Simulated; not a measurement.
At XL, configuration [Kr] 4d10. All-electron calculation, scalar-relativistic Kohn-Sham, LDA (Slater exchange, VWN5 correlation), spin-polarised, spherical densities, finite nucleus; Fermi nuclear charge, rms radius 5.5391 fm. Program: a radial shooting solver on a logarithmic mesh with Libxc functionals.

Unscreened Slater integrals over Kohn-Sham orbitals (cm^-1). They are taken over the spin-up orbitals.

| integral | value |
|---|---|
| F0(4d,4d) | 548380 |
| F2(4d,4d) | 279440 |
| F4(4d,4d) | 190140 |
| F0(4d,4p) | 548590 |
| F2(4d,4p) | 281110 |
| G1(4d,4p) | 350290 |
| G3(4d,4p) | 224090 |
| F0(4d,4s) | 560740 |
| G2(4d,4s) | 279860 |
| F0(4d,3d) | 704840 |
| F2(4d,3d) | 205260 |
| F4(4d,3d) | 102650 |
| G0(4d,3d) | 64546 |
| G2(4d,3d) | 82503 |
| G4(4d,3d) | 65109 |
| F0(4p,4p) | 550270 |
| F2(4p,4p) | 286630 |
| F0(4p,4s) | 562200 |
| G1(4p,4s) | 378560 |
| F0(4p,3d) | 699250 |
| F2(4p,3d) | 197840 |
| G1(4p,3d) | 63413 |
| G3(4p,3d) | 64153 |
| F0(4s,4s) | 575460 |
| F0(4s,3d) | 722400 |
| G2(4s,3d) | 67922 |
| F0(3d,3d) | 1310900 |
| F2(3d,3d) | 670050 |
| F4(3d,3d) | 431580 |

Timing: the calculation behind this needed 0.19 s of wall time on one thread (processor not recorded).
